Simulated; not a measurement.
`C[O][In]([SH])[Cl]` + HCl → `[SH][In]([Cl])[Cl]` + CH₃OH at 500 K and 1 bar (ligand exchange at the In–O bond).

Computed with an electronic-structure code on PBE0-D4/def2-TZVP structures; ΔE is electronic, products minus reactants. CBS: MP2 limit from def2 TZ/QZ plus the TZ coupled-cluster correction, frozen cores. This one scheme is used for every species. def2 core potentials past Kr. For In outer-core shells are correlated without core-valence functions, which leaves a few kJ/mol of doubt a bond. Each species was taken in one conformer, which may not be the lowest.

```json
{"species": "`C[O][In]([SH])[Cl]`", "CCSD(T)/CBS energy (Eh)": "-1163.08798", "H − E (kJ/mol)": "186.3", "S (J/(mol·K))": "479.5"}
{"species": "HCl", "CCSD(T)/CBS energy (Eh)": "-460.38127", "H − E (kJ/mol)": "32.5", "S (J/(mol·K))": "201.9"}
{"species": "`[SH][In]([Cl])[Cl]`", "CCSD(T)/CBS energy (Eh)": "-1507.88474", "H − E (kJ/mol)": "68.8", "S (J/(mol·K))": "413.6"}
{"species": "CH₃OH", "CCSD(T)/CBS energy (Eh)": "-115.61712", "H − E (kJ/mol)": "157.0", "S (J/(mol·K))": "265.4"}
```

H − E and S are ideal-gas, rigid-rotor, harmonic terms from PBE0-D4/def2-TZVP, for one conformer and one mirror image of each species. 1 Eh = 2625.50 kJ/mol, R = 8.31446 J/(mol·K).

**Question.** By hand: ΔE, ΔH, ΔS and ΔG.

**Answer.** ΔE = (-1507.88474) + (-115.61712) − (-1163.08798) − (-460.38127) = -0.03261 Eh = -85.6 kJ/mol. Δ(H − E) = 68.8 + 157.0 − 186.3 − 32.5 = 7.0, so ΔH = -78.6 kJ/mol. ΔS = 413.6 + 265.4 − 479.5 − 201.9 = -2.4 J/(mol·K). ΔG = -78.6 − 500 × (-2.4)/1000 = -77.4 kJ/mol.

**Question.** By hand: the equilibrium constant, and the temperature at which ΔG would vanish if ΔH and ΔS stayed fixed.

**Answer.** log₁₀ K = −ΔG/(RT ln 10) = 8.1. ΔG = 0 at ΔH/ΔS = 32750 K, far beyond where these terms or the molecules hold.

The number of gas molecules stays the same, so ΔS is small and ΔH decides. A doubt of 5 kJ/mol in ΔE shifts log₁₀ K by 0.5 here. Other conformers and mirror images would add mixing entropy, several J/(mol·K) or more a flexible species. Modes under 60 cm⁻¹, often nearly free rotors, make the harmonic entropy too high. These are equilibria of isolated gas molecules and say nothing of rates. Largest T1 diagnostic: 0.015 (customary marks: 0.02 for closed shells, 0.045 for open ones).

Wall-clock times of runs on species here (2 to 9 atoms): PBE0-D4/def2-TZVP relaxation (4 runs), 0.65 s to 1.9 min each; PBE0-D4/def2-TZVP vibrational analysis (4 runs), 1.5 s to 2.9 min each. They ran on 2 to 4 threads of Arm Neoverse V2 (where recorded). Some hosts were shared, and the program was a development build.
